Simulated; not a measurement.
Reactions of `N[Si](N)(O)[SiH3]`.

Calculated with an electronic-structure code (gas phase, PBE0-D4/def2-TZVP geometries, no zero-point term in ΔE). CCSD(T)/CBS is the MP2 limit (def2-TZVPP, def2-QZVPP) plus CCSD(T) − MP2 in def2-TZVPP, frozen cores. This one scheme is used for every species. DFT in def2-TZVPP. def2 core potentials past Kr. For Br, Ge, Hf outer-core shells are correlated without core-valence functions, which leaves a few kJ/mol of doubt a bond. Scalar relativity is left out up to krypton. One conformer a species, not always the lowest.

| reaction | ωB97X-V (eV) | CCSD(T)/CBS(def2) (eV) |
| --- | --- | --- |
| `N[Si](N)(O)[SiH3]` + `[SiH3]S[SiH2]S` → `[SiH3]S[SiH2]S[SiH3]` + `N[SiH](N)O` | -0.78 | -0.83 |
| `N[Si](N)(O)[SiH3]` + `O[SiH3]` → `N[Si](N)(O)O[SiH3]` + SiH₄ | -1.53 | -1.56 |
| `N[Si](N)(O)[SiH3]` + `C[O][Hf]([NH2])([OH])[OH]` → `C[O][Hf]([NH2])([OH])[O][SiH3]` + `N[SiH](N)O` | -1.28 | -1.33 |
| `N[Si](N)(O)[SiH3]` + `[OH][GeH2][F]` → `[F][GeH2][O][SiH3]` + `N[SiH](N)O` | -1.08 | -1.13 |
| `N[Si](N)(O)[SiH3]` + HBr → `N[Si](N)(O)Br` + SiH₄ | -1.27 | -1.29 |
| `N[Si](N)(O)[SiH3]` → `N[Si]N` + `O[SiH3]` | 1.60 | 1.51 |
| `N[Si](N)(O)[SiH3]` + SiH₄ → `N[Si](O)([SiH3])[SiH3]` + NH₃ | 0.81 | 0.82 |
| `N[Si](N)(O)[SiH3]` → `N[SiH](N)O` + `[SiH2]` | 2.48 | 2.34 |
| `N[Si](N)(O)[SiH3]` + NH₃ → `N[Si](N)(N)O` + SiH₄ | -0.82 | -0.83 |
| `N[Si](N)(O)[SiH3]` + CH₄ → `C[Si](N)(N)[SiH3]` + H₂O | 1.25 | 1.21 |

Largest T1 diagnostic: 0.015, for `C[O][Hf]([NH2])([OH])[OH]`.

Wall times of runs on species here (2 to 16 atoms): PBE0-D4/def2-TZVPP single point (21 runs), 0.2 to 3.8 s each on 2 to 4 threads, plus one NVIDIA H100 GPU for 7 of the runs; PBE0-D4/def2-TZVP vibrational analysis (15 runs), 0.8 s to 2.8 min each on 2 to 4 threads, plus one NVIDIA H100 GPU for 2 of the runs. They ran on various AMD EPYC, Arm Neoverse and Intel Xeon processors (where recorded). Some hosts and some GPUs were shared, and the program was a development build.
